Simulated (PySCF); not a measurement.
Mapped SMILES: `[PH2:1][SiH:2]([PH2:3])[c:4]1[cH:5][cH:6][cH:7][o:8]1`; H(Xn) means a hydrogen on atom n.

Geometry: GFN2-xTB; GIAO absolute shieldings from PySCF, gas phase, non-relativistic, averaged over equivalent atoms.

At revPBE/3-21G (100 basis functions, about 60 core-seconds):
```csv
atoms,σ (ppm)
P1/P3,635.5
Si2,479.5
C7,78.0
C4,79.3
C5,99.8
C6,107.6
O8,72.0
H(C7),25.67
H(C5),26.40
H(C6),26.89
H(Si2),27.84
H(P1)/H(P3),31.95
```

**Question.** Estimate the result of repeating the calculation with KT2/cc-pVDZ.

**Answer.** 
```json
{"atoms": "P1/P3", "σ at KT2/cc-pVDZ": "620.7", "change": "-14.8"}
{"atoms": "Si2", "σ at KT2/cc-pVDZ": "450.9", "change": "-28.6"}
{"atoms": "C7", "σ at KT2/cc-pVDZ": "62.1", "change": "-15.9"}
{"atoms": "C4", "σ at KT2/cc-pVDZ": "59.1", "change": "-20.2"}
{"atoms": "C5", "σ at KT2/cc-pVDZ": "85.5", "change": "-14.3"}
{"atoms": "C6", "σ at KT2/cc-pVDZ": "94.6", "change": "-13.0"}
{"atoms": "O8", "σ at KT2/cc-pVDZ": "46.9", "change": "-25.1"}
{"atoms": "H(C7)", "σ at KT2/cc-pVDZ": "24.00", "change": "-1.67"}
{"atoms": "H(C5)", "σ at KT2/cc-pVDZ": "24.76", "change": "-1.64"}
{"atoms": "H(C6)", "σ at KT2/cc-pVDZ": "25.24", "change": "-1.65"}
{"atoms": "H(Si2)", "σ at KT2/cc-pVDZ": "26.04", "change": "-1.80"}
{"atoms": "H(P1)/H(P3)", "σ at KT2/cc-pVDZ": "30.47", "change": "-1.48"}
```

The largest change is at Si2 (silicon bonded to C, 2 P, H). Cost: 164 basis functions, of the order of 100 core-seconds. The order of the carbon signals changes between the two levels.
